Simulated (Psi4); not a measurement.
Psi4 was given this input:
```
memory 2 GB

molecule {
1 1
  C     1.24701992    0.22197963    0.19072894
  C     0.03215475   -0.27921982   -0.35640899
  C    -1.27506950    0.02159251    0.12017772
  H     1.91425546   -0.61745011    0.44033137
  H     1.12260656    0.88662236    1.04259355
  H     1.83835994    0.70493350   -0.60250462
  H     0.10928443   -0.94898519   -1.21132822
  H    -1.81431902   -0.91369587    0.33603075
  H    -1.89021454    0.40868774   -0.70680523
  H    -1.30460378    0.69377365    0.97469641
}

set basis 6-311g**

energy('blyp')
print_variables()
```

Task: What is the computed total energy (BLYP/6-311G** (Psi4 1.11))?

Result: -118.1677 Eh

Task: Estimate the nuclear repulsion energy that BLYP/6-311G** returns for this input.

Result: 77.2459 Eh

Task: Predict the number of basis functions from BLYP/6-311G**.

Result: 96
